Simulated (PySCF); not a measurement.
Species: C7H9NSe.
SMILES with atom numbers: `[CH2:1]=[C:2]([Se:3][CH3:4])[n:5]1[cH:6][cH:7][cH:8][cH:9]1` (hydrogens: H10, H11 on C1; H12, H13, H14 on C4; H15 on C6; H16 on C7; H17 on C8; H18 on C9)

Computed by this run: PySCF, PBE0-D3(BJ)/def2-SVP geometry optimisation, gas phase; density fitting, grid level 1; the optimiser is geomeTRIC in internal coordinates, started from a GFN2-xTB structure.

Step 0: E = -74211.9924 eV
```
atom  x, y, z in Å  |  force x, y, z in eV/Å
C1      1.3558    0.2522   -1.0367    0.010   0.019  -0.078
C2      0.5869   -0.0559    0.0039    0.617  -0.066   0.655
Se3     1.2701   -0.2761    1.7970   -0.101   0.117   0.013
C4      3.1384    0.2025    1.5449   -0.629  -0.197  -0.230
N5     -0.7899   -0.2231   -0.0774   -0.037  -0.001   0.096
C6     -1.5625   -0.9313    0.8022   -0.028  -0.222   0.301
C7     -2.8608   -0.8748    0.3908   -0.040   0.050  -0.025
C8     -2.8896   -0.0920   -0.7851    0.017  -0.095   0.038
C9     -1.6072    0.2902   -1.0476   -0.058   0.155  -0.245
H10     2.4133    0.4060   -0.9413    0.577   0.112   0.132
H11     0.9466    0.3506   -2.0264   -0.294   0.012  -0.543
H12     3.5994    0.1498    2.5279    0.099  -0.043   0.371
H13     3.2107    1.2158    1.1590    0.067   0.363  -0.145
H14     3.6181   -0.5089    0.8771    0.232  -0.206  -0.235
H15    -1.1233   -1.4416    1.6409    0.202  -0.248   0.340
H16    -3.7005   -1.3347    0.8727   -0.447  -0.292   0.319
H17    -3.7576    0.1586   -1.3624   -0.462   0.189  -0.368
H18    -1.2235    0.9091   -1.8330    0.273   0.355  -0.396
```

Step 1: E = -74212.0932 eV
```
atom  x, y, z in Å  |  force x, y, z in eV/Å
C1      1.3757    0.2296   -1.0256    0.090  -0.036  -0.044
C2      0.6124   -0.0223    0.0456   -0.278   0.087  -0.068
Se3     1.2120   -0.0431    1.8528    0.078  -0.029  -0.047
C4      3.0953    0.2070    1.5128    0.110   0.081   0.203
N5     -0.7795   -0.2177   -0.0523    0.063   0.000   0.005
C6     -1.5546   -0.9743    0.8032    0.060  -0.001  -0.003
C7     -2.8566   -0.9108    0.3755   -0.099  -0.040   0.043
C8     -2.8814   -0.0848   -0.7831   -0.122   0.018  -0.074
C9     -1.5946    0.3268   -1.0227    0.090   0.017   0.018
H10     2.4402    0.4397   -0.9359   -0.029   0.054   0.000
H11     0.9467    0.2255   -2.0301    0.006  -0.073   0.039
H12     3.5841    0.1151    2.4945    0.008   0.011  -0.075
H13     3.2804    1.2147    1.1131    0.014  -0.064  -0.013
H14     3.4960   -0.5610    0.8373   -0.067  -0.023   0.003
H15    -1.1044   -1.5245    1.6265    0.015  -0.002  -0.017
H16    -3.7040   -1.4053    0.8489    0.035   0.007  -0.037
H17    -3.7551    0.1905   -1.3732    0.039  -0.006   0.031
H18    -1.1884    0.9915   -1.7811   -0.013  -0.001   0.037
```

Q: Estimate the geometry and energy of step 2. (The exact step hangs on the optimiser's Hessian estimate; all steps are aligned on step 1, rigid shifts and turns removed.)

A: E = -74212.1112 eV, largest force 0.107 eV/Å
```
atom  x, y, z in Å  |  force x, y, z in eV/Å
C1      1.3678    0.2451   -1.0329   -0.024  -0.051  -0.045
C2      0.5985    0.0349    0.0437   -0.001   0.030   0.018
Se3     1.2126    0.0740    1.8524   -0.065   0.035   0.013
C4      3.1152    0.1877    1.5321    0.001  -0.007  -0.019
N5     -0.7883   -0.1870   -0.0498    0.010   0.004   0.040
C6     -1.5480   -0.9713    0.7935    0.007  -0.104   0.023
C7     -2.8511   -0.9387    0.3605    0.006   0.022   0.017
C8     -2.8961   -0.0936   -0.7851    0.057  -0.034   0.018
C9     -1.6164    0.3510   -1.0116    0.019   0.075  -0.069
H10     2.4219    0.5034   -0.9537    0.009   0.009   0.040
H11     0.9487    0.1499   -2.0360   -0.028  -0.001  -0.013
H12     3.5939    0.1314    2.5193   -0.024   0.009   0.000
H13     3.3729    1.1454    1.0602    0.017  -0.009   0.000
H14     3.4592   -0.6538    0.9159   -0.019  -0.004  -0.025
H15    -1.0835   -1.5254    1.6060    0.013   0.007  -0.005
H16    -3.6843   -1.4674    0.8189    0.001  -0.005   0.001
H17    -3.7735    0.1706   -1.3722    0.006   0.005   0.003
H18    -1.2252    1.0400   -1.7548    0.017   0.018   0.001
```

The energy changes by -0.0179 eV. The first-order estimate −F·Δx gives -0.0312 eV and the mean of the old and new forces, exact on a quadratic surface, -0.0185 eV. The step makes an angle of 77° with the force vector and moves no atom by more than 0.127 Å.

What follows is the cost of the whole optimisation. Cost: about 9 min of CPU time on one thread; the machine was shared, so the figure is rough.
